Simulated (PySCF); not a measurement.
## Pm(III) with different ligands

Computed with PySCF 2.14.0, PBE0, def2-SVP on the ligands, density fitting, scalar-relativistic core potentials, no spin-orbit coupling, vacuum. The metal has lcecp-1-SVP with ECP50. Each complex is relaxed within the symmetry of a template of the same shape. Distances are means of the shortest metal–ligand contacts, charges and spins Mulliken's; removal energies are rigid, with the ligand's formal charge and no counterpoise, so too large; for an anion taken off a cation in vacuum most of it is the attraction of opposite charges, and multiply charged cations can part far more cheaply with an electron moved from ligand to metal. lcecp potentials hold a fixed number of 4f electrons in the core, out of states, spins and gaps. Ligands: MeCN acetonitrile.

| complex | point group | M–first ligand (Å) | charge on M (e) | removal of one first-named ligand (eV) | strongest infrared band, degenerate modes summed (cm⁻¹) | unstable modes (below −25 cm⁻¹) |
| --- | --- | --- | --- | --- | --- | --- |
| [Pm(NH3)]3+ | C3v | 2.390 | 2.50 | 5.41 | 3306 | 0 |
| [Pm(H2CO)]3+ | C2v | 2.137 | 2.47 | 6.03 | 1558 | 0 |
| [Pm(PH3)]3+ | C3v | 2.977 | 2.33 | 5.29 | – | 0 |
| [Pm(HCN)]3+ | C∞v | 2.283 | 2.53 | 5.40 | 2147 | 0 |
| [Pm(MeCN)]3+ | C3v | 2.196 | 2.37 | 7.16 | – | 0 |

Task: What does the calculation give for [Pm(H2O)]3+?

Result: point group: C2v, M–first ligand (Å): 2.247, charge on M (e): 2.58, removal of one first-named ligand (eV): 4.85, strongest infrared band, degenerate modes summed (cm⁻¹): 3419, unstable modes (below −25 cm⁻¹): 0.
```xyz
4

Pm    0.0000    0.0000   -0.1064
O     0.0000    0.0000    2.1403
H     0.7784    0.0000    2.7685
H    -0.7784    0.0000    2.7685
```

One start shape was tried for each, so a minimum needn't be the lowest isomer.

Cost: 24 timed runs behind this (inputs of 4 to 7 atoms) needed 0.1 to 73 s of wall time each (median 11 s), on 2 threads of various Arm Neoverse and Intel Xeon processors. The hosts were shared with other jobs, which can slow a run.
